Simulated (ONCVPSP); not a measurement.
Cf (Z = 98) ONCV: all-electron and pseudo phase curves

```json
{
  "Element": "Cf (Z = 98)",
  "Generator": "ONCVPSP 4.0.1",
  "Type": "optimised norm-conserving Vanderbilt (ONCV)",
  "Functional": "PBE",
  "Relativity": "fully relativistic",
  "Frozen core": "[Xe] 4f14 5d10 6s2",
  "Valence charge": "18",
  "Reference configuration": "5f9 6p6 6d1 7s2",
  "Partial waves": "7s: rc 2.90 bohr, ncon 5, nbas 9, qcut 1.9 1/bohr, 2 projectors, debl 1.9 Ha; 6p: rc 2.40 bohr, ncon 4, nbas 8, qcut 4.8 1/bohr, 2 projectors, debl 3.4 Ha; 6d: rc 3.15 bohr, ncon 5, nbas 9, qcut 4.9 1/bohr, 3 projectors, debl 1.9 Ha; 5f: rc 1.10 bohr, ncon 4, nbas 7, qcut 10.1 1/bohr, 2 projectors, debl 0.85 Ha",
  "Local potential": "polynomial inside 0.95 bohr (lpopt 5, dvloc0 -1 Ha)",
  "Core correction": "none"
}
```

Open shells are filled in proportion to 2j + 1.

The phase is arctan(r·R′/R) of the radial function R(r), unwrapped; energies in Ha, scanned from -2 to 5 Ha. A pole is an energy at which the radial function vanishes at the test radius. The pseudo phase is shifted by a multiple of π to meet the all-electron one at the reference energy, and phase errors are pseudo minus all-electron; the curves can meet again beyond the range given. Levels narrower than the energy grid can be missing from the lists of poles.

```tsv
channel	radius (bohr)	reference energy (Ha)	poles, all-electron	poles, pseudo	unbroken range about the reference energy with phases within 0.05 rad	phase error 1 Ha above the reference energy (rad)
s	2.95	-0.17	1.02	1.01, 3.09	below 2.3	-0.002
p3/2	2.44	-0.88	-0.53, 4.12	-0.53, 4.07	the whole range	-0.001
p1/2	2.44	-1.38	-1.21, 3.20	-1.21, 3.19	the whole range	-0.002
d5/2	3.19	-0.06	0.30, 2.75	0.30, 2.75	the whole range	-0.000
d3/2	3.19	-0.08	0.23, 2.63	0.23, 2.63, 2.74	below 2.7	-0.000
f7/2	1.11	-0.27	3.28	3.29	the whole range	-0.000
f5/2	1.11	-0.33	3.07	3.07	the whole range	-0.000
```

Note: ghosts flagged at negative energy: s at -508.1 eV, s at -91.3 eV, p3/2 at -149.0 eV, p1/2 at -79.2 eV; GHOST(+) flagged for d5/2 at 58.3 eV, d3/2 at 74.5 eV. A true bound ghost makes a file unfit for plane-wave use.

Phases in the p1/2 channel:

```json
{"E (Ha)": "-1.98", "all-electron": "1.116", "pseudo": "1.116"}
{"E (Ha)": "-1.62", "all-electron": "0.221", "pseudo": "0.220"}
{"E (Ha)": "-1.26", "all-electron": "-1.527", "pseudo": "-1.527"}
{"E (Ha)": "-0.90", "all-electron": "-1.735", "pseudo": "-1.736"}
{"E (Ha)": "-0.54", "all-electron": "-1.855", "pseudo": "-1.857"}
{"E (Ha)": "-0.18", "all-electron": "-2.003", "pseudo": "-2.006"}
{"E (Ha)": "0.18", "all-electron": "-2.289", "pseudo": "-2.295"}
{"E (Ha)": "0.54", "all-electron": "-3.016", "pseudo": "-3.030"}
{"E (Ha)": "0.90", "all-electron": "-3.930", "pseudo": "-3.938"}
{"E (Ha)": "1.26", "all-electron": "-4.313", "pseudo": "-4.315"}
{"E (Ha)": "1.62", "all-electron": "-4.476", "pseudo": "-4.477"}
{"E (Ha)": "1.98", "all-electron": "-4.565", "pseudo": "-4.565"}
{"E (Ha)": "2.34", "all-electron": "-4.623", "pseudo": "-4.623"}
{"E (Ha)": "2.70", "all-electron": "-4.665", "pseudo": "-4.665"}
{"E (Ha)": "3.06", "all-electron": "-4.700", "pseudo": "-4.700"}
{"E (Ha)": "3.42", "all-electron": "-4.731", "pseudo": "-4.732"}
{"E (Ha)": "3.78", "all-electron": "-4.762", "pseudo": "-4.764"}
{"E (Ha)": "4.14", "all-electron": "-4.795", "pseudo": "-4.801"}
{"E (Ha)": "4.50", "all-electron": "-4.836", "pseudo": "-4.848"}
{"E (Ha)": "4.86", "all-electron": "-4.894", "pseudo": "-4.924"}
```

Run time: the ONCVPSP run behind this needed 10 s of wall time on one thread (processor not recorded).
